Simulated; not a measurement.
The numbers below are computed, except where a source is named.
Ionisation ladder of samarium, from Sm22+ to Sm43+. Each ion is in the ground configuration listed by NIST, and IE = E(next ion) - E(this ion). Level of theory: non-relativistic Kohn-Sham, TPSS, spin-polarised, spherical densities, point nucleus; open shells are filled with parallel spins first (spin-orbit coupling, left out, can overturn this in heavy ions); meta-GGA in the generalised Kohn-Sham scheme; relativity is left out, which matters for an element this heavy (a radial shooting solver on a logarithmic mesh with Libxc functionals).

| species | configuration | E (hartree) | IE, Delta-SCF (eV) | -e(HOMO) (eV) | HOMO | IE, NIST (eV) | kind | error (eV) |
|---|---|---|---|---|---|---|---|---|
| Sm22+ | [Kr] 4d4 | -9832.6625 | 705.11 | 686.01 | 4d up | 702 | theory | +3.1 |
| Sm23+ | [Kr] 4d3 | -9806.7502 | 743.61 | 724.29 | 4d up | 742 | theory | +1.6 |
| Sm24+ | [Kr] 4d2 | -9779.4229 | 782.54 | 763.01 | 4d up | 782 | theory | +0.5 |
| Sm25+ | [Kr] 4d1 | -9750.6651 | 821.84 | 802.13 | 4d up | 822 | theory | -0.2 |
| Sm26+ | [Kr] | -9720.4631 | 972.41 | 952.83 | 4p | 976 | theory | -3.6 |
| Sm27+ | [Ar] 3d10 4s2 4p5 | -9684.7279 | 1011.4 | 991.97 | 4p down | 1016 | theory | -4.6 |
| Sm28+ | [Ar] 3d10 4s2 4p4 | -9647.5582 | 1049.9 | 1030.8 | 4p down | 1060 | theory | -10.1 |
| Sm29+ | [Ar] 3d10 4s2 4p3 | -9608.9761 | 1101.8 | 1081.5 | 4p up | 1103 | theory | -1.2 |
| Sm30+ | [Ar] 3d10 4s2 4p2 | -9568.4860 | 1142.1 | 1122.0 | 4p up | 1180 | theory | -37.9 |
| Sm31+ | [Ar] 3d10 4s2 4p1 | -9526.5134 | 1181.8 | 1162.2 | 4p up | 1226 | theory | -44.2 |
| Sm32+ | [Ar] 3d10 4s2 | -9483.0824 | 1283.2 | 1264.2 | 4s | 1332 | theory | -48.8 |
| Sm33+ | [Ar] 3d10 4s1 | -9435.9259 | 1328.2 | 1309.0 | 4s up | 1381.6 | semi-emp. | -53.4 |
| Sm34+ | [Ar] 3d10 | -9387.1157 | 2383.4 | 2335.0 | 3d | 2371 | theory | +12.4 |
| Sm35+ | [Ar] 3d9 | -9299.5279 | 2480.9 | 2432.0 | 3d down | 2466 | theory | +14.9 |
| Sm36+ | [Ar] 3d8 | -9208.3556 | 2579.5 | 2530.1 | 3d down | 2569 | theory | +10.5 |
| Sm37+ | [Ar] 3d7 | -9113.5591 | 2679.1 | 2629.2 | 3d down | 2676 | theory | +3.1 |
| Sm38+ | [Ar] 3d6 | -9015.1031 | 2779.5 | 2729.2 | 3d down | 2782 | theory | -2.5 |
| Sm39+ | [Ar] 3d5 | -8912.9595 | 2911.9 | 2859.6 | 3d up | 2887 | theory | +24.9 |
| Sm40+ | [Ar] 3d4 | -8805.9492 | 3017.2 | 2964.4 | 3d up | 3028 | theory | -10.8 |
| Sm41+ | [Ar] 3d3 | -8695.0677 | 3123.6 | 3070.3 | 3d up | 3137 | theory | -13.4 |
| Sm42+ | [Ar] 3d2 | -8580.2779 | 3230.8 | 3177.1 | 3d up | 3253 | theory | -22.2 |
| Sm43+ | [Ar] 3d1 | -8461.5467 | 3338.8 | 3284.7 | 3d up | 3363 | theory | -24.2 |

Reference values: NIST Atomic Spectra Database (exp. = measured, semi-emp. = semi-empirical, theory = theoretical value adopted there). The ionisation energy per charge of the ion left behind rises most, in proportion, at Sm34+ ([Ar] 3d10), from 39.065 to 68.097 eV. Relativity is left out here, which matters for elements this heavy. Open shells are spherical and high-spin; term and fine-structure splittings are not resolved.

Time and hardware: 23 timed runs behind this needed 0.08 to 0.13 s of wall time each (median 0.09 s), on one thread (processor not recorded).
